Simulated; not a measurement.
The numbers below are computed, except where a source is named.
Rn III, 84 electrons, occupied as [Xe] 4f12 5d10 6s2 6p6 (not the ground configuration). Level of theory: scalar-relativistic Kohn-Sham, PBEsol, spin-polarised, spherical densities, finite nucleus; open shells are filled with parallel spins first (spin-orbit coupling, left out, can overturn this in heavy ions); Fermi nuclear charge, rms radius 5.6915 fm (a radial shooting solver on a logarithmic mesh with Libxc functionals). Some entries of the table are withheld. Estimate them.

orbital,occ.,eigenvalue (hartree),<r^2> (bohr^2)
1s up,1,-3623.067,0.0003155
1s down,1,-3623.067,0.0003155
2s up,1,-662.0669,0.004756
2s down,1,-662.0631,0.004756
2p up,3,-562.1333,0.004121
2p down,3,-562.1301,0.004121
3s up,1,-164.6163,0.03050
3s down,1,-164.5415,0.03049
3p up,3,-136.3446,0.03197
3p down,3,-136.2672,0.03196
3d up,5,-109.1624,0.02653
3d down,5,-109.1022,0.02651
4s up,1,-41.13070,0.1421
4s down,1,-41.01659,0.1422
4p up,3,-31.79588,0.1630
4p down,3,-31.68802,0.1632
4d up,5,-21.55356,0.1787
4d down,5,-21.44870,0.1791
4f up,7,-10.45923,0.1843
4f down,5,-10.34684,0.1852
5s up,1,-9.02442,0.6285
5s down,1,-8.99105,0.6306
5p up,3,-6.17973,0.7947
5p down,3,-6.15600,0.7975
5d up,5,-2.99465,1.156
5d down,5,-2.97978,1.161
6s up,1,(1),3.233
6s down,1,(2),3.245
6p up,3,(3),4.862
6p down,3,(4),4.880

Answer. 
(1) 6s up eigenvalue (hartree): -1.69516
(2) 6s down eigenvalue (hartree): -1.69003
(3) 6p up eigenvalue (hartree): -1.04566
(4) 6p down eigenvalue (hartree): -1.04267

Run time: the run behind this needed 0.22 s (wall time) on one thread (processor not recorded).
